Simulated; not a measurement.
Input (RPA@PBE/def2-QZVPP):
A basis named .json is the Basis Set Exchange file of that set.

Input:
```yaml
crystal:
  periodic: [false, false, false]
  atoms:
    - {symbol: Nb, position_ang: [-0.09995977, 0.06261647, 0.10353351]}
    - {symbol: O, position_ang: [-1.17546047, -1.25676032, -0.34728784]}
    - {symbol: O, position_ang: [-0.21364113, 1.40606345, -1.02912861]}
    - {symbol: F, position_ang: [1.69012927, -0.41796668, 0.75182862]}
basis:
  gaussian:
    orbitals: def2-QZVPP.json
hamiltonian:
  xc: pbe
total_charge: -1
magnetization: {spin_polarized: true, initial_magnetization: 1}
correlation: {method: rpa, electrons: outside_noble_gas}
```

End of the output:

```
integrals: 0.68 GiB planned
1632 factors; integrals over basis functions are off by at most 1.2e-3 eV
mean field: 1.38 GiB planned
mean field evaluation 1: about -8357.2698 eV, gradient 4.8e1 eV
mean field evaluation 2: about -8357.2678 eV, gradient 4.8e1 eV
mean field evaluation 4: about -8364.0780 eV, gradient 2.0e1 eV
mean field evaluation 8: about -8365.5727 eV, gradient 1.2e0 eV
mean field evaluation 16: about -8365.5778 eV, gradient 6.9e-3 eV
mean field evaluation 32: about -8341.8404 eV, gradient 3.1e1 eV
mean field -8365.57778875 eV, -307.4293133444 hartree, gradient 6.4e-7 eV, S^2 0.753862; 0 other end points of the search recorded, 0 dependent functions left out
7 core orbitals not correlated
reference -8320.21934795 eV, -305.7624213899 hartree; 13, 12 occupied and 232, 233 virtual orbitals, 1632 factors
Total energy: -8360.97518276 eV, -307.2601706938 hartree
```

The spin state was set by rule; other spins were not relaxed.
